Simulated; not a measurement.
Pu86+, 8 electrons, occupied as [He] 2s2 2p4. Method: Dirac Kohn-Sham, BLYP, spin-unpolarised, spherical densities, finite nucleus; open shells fill j = l - 1/2 first; Fermi nuclear charge, rms radius 5.8948 fm; computed with a radial shooting solver on a logarithmic mesh with Libxc functionals.

Spin-orbit splittings of the eigenvalues, e(l+1/2) - e(l-1/2), with zeta = 2 splitting/(2l+1) and mean radii in bohr:

| shell | occ. | splitting (eV) | zeta (eV) | <r> j=l-1/2 | <r> j=l+1/2 |
|---|---|---|---|---|---|
| 2p | 4 | 4491 | 2994 | 0.04306 | 0.05302 |
| 3p | 0 | 1261 | 840.9 | 0.1207 | 0.1361 |
| 3d | 0 | 289.2 | 115.7 | 0.1141 | 0.1187 |

The run behind this took 0.04 s (wall time) on one thread (processor not recorded).
